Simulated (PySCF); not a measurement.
Al(H)2(NH2) (AlH4N), SMILES [NH2][AlH2]. Atoms are numbered in the order given.

```xyz
6

Al     0.0000     0.0000     0.6505
H      0.0000     1.3942     1.3877
H      0.0000    -1.3942     1.3877
N      0.0000     0.0000    -1.1198
H      0.0000     0.8268    -1.6970
H      0.0000    -0.8268    -1.6970
```

The structure is a stationary point at B3LYP-D3(BJ)/def2-TZVP.

Method: PBE0/def2-TZVPD in PySCF.

Mulliken values depend strongly on the basis, most of all with diffuse functions as here. ESP charges are fitted to the potential on shells at 1.4 to 2.0 van der Waals radii. Atomic charges (e):

```tsv
atom	meta-Löwdin	Mulliken	IAO	ESP fit
Al1	0.57	0.22	0.78	0.89
H2	-0.15	-0.11	-0.22	-0.27
H3	-0.15	-0.11	-0.22	-0.27
N4	-0.74	-0.39	-0.89	-1.12
H5	0.23	0.20	0.27	0.38
H6	0.23	0.20	0.27	0.38
```
